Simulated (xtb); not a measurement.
xtb input (GFN2-xTB):

```bash
xtb mol.xyz --gfn 2 --sp --chrg 0 --uhf 2
```
mol.xyz:
```
12

C      1.61406429    -0.16182810    -0.20220695
C      1.25977870     0.93246872     0.46447737
Se    -0.47575865     1.56636902     0.91484640
C     -1.56791489     0.36154276    -0.19480622
C     -1.18841248    -1.10067076    -0.05673958
Se     0.52716201    -1.55258486    -0.91015527
H      2.66376173    -0.34871757    -0.39404424
H      2.02833915     1.60693646     0.82225110
H     -2.58371323     0.52897108     0.16597648
H     -1.50615298     0.69309897    -1.22816476
H     -1.90922580    -1.73378336    -0.57600758
H     -1.14581687    -1.40424280     0.98614276
```

End of the output:

```
         :::::::::::::::::::::::::::::::::::::::::::::::::::::
         ::                     SUMMARY                     ::
         :::::::::::::::::::::::::::::::::::::::::::::::::::::
         :: total energy             -17.800905409100 Eh    ::
         :: gradient norm              0.111243363619 Eh/a0 ::
         :: HOMO-LUMO gap              0.002637886396 eV    ::
         ::.................................................::
         :: SCC energy               -17.990582314726 Eh    ::
         :: -> isotropic ES            0.000395352903 Eh    ::
         :: -> anisotropic ES          0.000461184174 Eh    ::
         :: -> anisotropic XC          0.006555972283 Eh    ::
         :: -> dispersion             -0.011084205344 Eh    ::
         :: repulsion energy           0.189676905625 Eh    ::
         :: add. restraining           0.000000000000 Eh    ::
         :: total charge              -0.000000000002 e     ::
         :::::::::::::::::::::::::::::::::::::::::::::::::::::

           -------------------------------------------------
          |                Property Printout                |
           -------------------------------------------------

    * Orbital Energies and Occupations

         #    Occupation            Energy/Eh            Energy/eV
      -------------------------------------------------------------
         1        2.0000           -0.7604855             -20.6939
       ...           ...                  ...                  ...
         6        2.0000           -0.5479913             -14.9116
         7        2.0000           -0.5266413             -14.3306
         8        2.0000           -0.5227004             -14.2234
         9        2.0000           -0.5059914             -13.7687
        10        2.0000           -0.4980761             -13.5533
        11        2.0000           -0.4790790             -13.0364
        12        2.0000           -0.4541510             -12.3581
        13        2.0000           -0.4438267             -12.0771
        14        2.0000           -0.4394738             -11.9587
        15        2.0000           -0.4299030             -11.6983
        16        2.0000           -0.3949028             -10.7459
        17        1.0000           -0.3663010              -9.9676
        18        0.5128           -0.2346876              -6.3862 (HOMO)
        19        0.4872           -0.2345906              -6.3835 (LUMO)
        20                         -0.2088198              -5.6823
        21                         -0.1707023              -4.6450
        22                         -0.1469429              -3.9985
        23                          0.0076949               0.2094
        24                          0.0087964               0.2394
        25                          0.0320982               0.8734
        26                          0.0763258               2.0769
        27                          0.0979654               2.6658
        28                          0.1040027               2.8301
        29                          0.1348336               3.6690
       ...                                ...                  ...
        40                          0.8152464              22.1840
      -------------------------------------------------------------
                  HL-Gap            0.0000969 Eh            0.0026 eV
             Fermi-level           -0.3076205 Eh           -8.3708 eV

     #   Z          covCN         q      C6AA      α(0)
     1   6 C        2.901    -0.038    28.944     8.821
     2   6 C        2.901    -0.038    28.944     8.821
     3  34 Se       1.987    -0.084   238.559    26.913
     4   6 C        3.814    -0.033    21.150     6.546
     5   6 C        3.814    -0.033    21.150     6.546
     6  34 Se       1.987    -0.084   238.559    26.913
     7   1 H        0.926     0.055     2.261     2.351
     8   1 H        0.926     0.055     2.261     2.351
     9   1 H        0.925     0.050     2.325     2.384
    10   1 H        0.925     0.051     2.312     2.378
    11   1 H        0.925     0.050     2.325     2.384
    12   1 H        0.925     0.051     2.312     2.378

 Mol. C6AA /au·bohr⁶  :       3575.892420
 Mol. C8AA /au·bohr⁸  :     158912.741521
 Mol. α(0) /au        :         98.786949

Wiberg/Mayer (AO) data.
largest (>0.10) Wiberg bond orders for each atom

 ---------------------------------------------------------------------------
     #   Z sym  total        # sym  WBO       # sym  WBO       # sym  WBO
 ---------------------------------------------------------------------------
     1   6 C    3.682 --     2 C    1.414     6 Se   1.247     7 H    0.938
     2   6 C    3.682 --     1 C    1.414     3 Se   1.247     8 H    0.938
     3  34 Se   2.636 --     2 C    1.247     4 C    0.932     6 Se   0.294
     4   6 C    3.919 --     5 C    1.014    10 H    0.958     9 H    0.955
                             3 Se   0.932
     5   6 C    3.919 --     4 C    1.014    12 H    0.958    11 H    0.955
                             6 Se   0.932
     6  34 Se   2.636 --     1 C    1.247     5 C    0.932     3 Se   0.294
     7   1 H    0.993 --     1 C    0.938
     8   1 H    0.993 --     2 C    0.938
     9   1 H    0.994 --     4 C    0.955
    10   1 H    0.995 --     4 C    0.958
    11   1 H    0.994 --     5 C    0.955
    12   1 H    0.995 --     5 C    0.958
 ---------------------------------------------------------------------------

Topologies differ in total number of bonds
Writing topology from bond orders to xtbtopo.mol

molecular dipole:
                 x           y           z       tot (Debye)
 q only:       -0.232      -0.062      -0.021
   full:       -0.560      -0.150      -0.051       1.479
molecular quadrupole (traceless):
Note: The following floating-point exceptions are signalling: IEEE_UNDERFLOW_FLAG IEEE_DENORMAL
normal termination of xtb
                xx          xy          yy          xz          yz          zz
 q only:        3.522       1.743      -2.002       0.850      -1.267      -1.520
  q+dip:        7.024       4.018      -5.047       2.225      -4.799      -1.977
   full:        6.606       3.782      -4.688       2.148      -4.698      -1.919

           -------------------------------------------------
          | TOTAL ENERGY              -17.800905409100 Eh   |
          | GRADIENT NORM               0.111243363619 Eh/α |
          | HOMO-LUMO GAP               0.002637886396 eV   |
           -------------------------------------------------

------------------------------------------------------------------------
------------------------------------------------------------------------
 total:
 SCF:
```
